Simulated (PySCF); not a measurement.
Core-level binding energies of Cu(CO)Me

Cu(CO)Me, C2H3CuO (singlet state).
Structure used (PBE0-D3(BJ)/def2-SVP), in Å, numbered top down from 1:
```xyz
7
C2H3CuO angstrom
Cu     0.005   -0.002    0.585
C      0.015   -0.002    2.425
O      0.011    0.005    3.555
C     -0.008    0.000   -1.335
H     -1.034   -0.025   -1.741
H      0.525   -0.877   -1.742
H      0.484    0.899   -1.745
```

Computed, not measured: delta-SCF UKS SCAN, pcX-2 on the ionised atom (unc-x2c-TZVPall on a metal), pcseg-1 elsewhere, spin-free X2C (PySCF 2.14.0). Vertical ΔSCF values, vacuum level as zero.

Question: What binding energy does each computed site have?

Answer: 
```csv
atom(s),bonded to,level,binding energy (eV),2p1/2 (eV),count
Cu1,2 C,Cu 2p3/2,939.13,959.78,1
C4,3 H and Cu,C 1s,288.92,–,1
```

Question: Which photon energy gives electrons from Cu 2p3/2 of Cu1 a kinetic energy of 20 eV, and what is their de Broglie wavelength?

Answer: hν = 939.13 + 20 = 959.13 eV, recoil neglected; λ = 12.264 Å/√(E/eV) = 2.74 Å.

The list is incomplete; no value stands for C 1s of C2 (hole states with ⟨S²⟩ of 1 or more are left out). The 2p values aren't plain energy differences: one relaxed spin-free 2p hole is combined with a matrix within the shell (ground-state 2p orbital-energy differences and spin–orbit coupling). 2p3/2, the mean of its two sublevels, lies a third of the splitting below the shell's mean and 2p1/2 two thirds above it; the statistical areas are 2:1. 2p1/2 minus 2p3/2 (ligand field included): Cu 20.65 eV. Satellites of the metal's 2p lines aren't described. No level of oxygen is listed. Isolated species at its PBE0-D3(BJ)/def2-SVP geometry, gas phase. Metal 2p energies of this one-determinant scheme are less reliable than its 1s energies.

Time and hardware: the PySCF run behind this (7 atoms in its input) needed 20 s of wall time on one thread (processor not recorded).
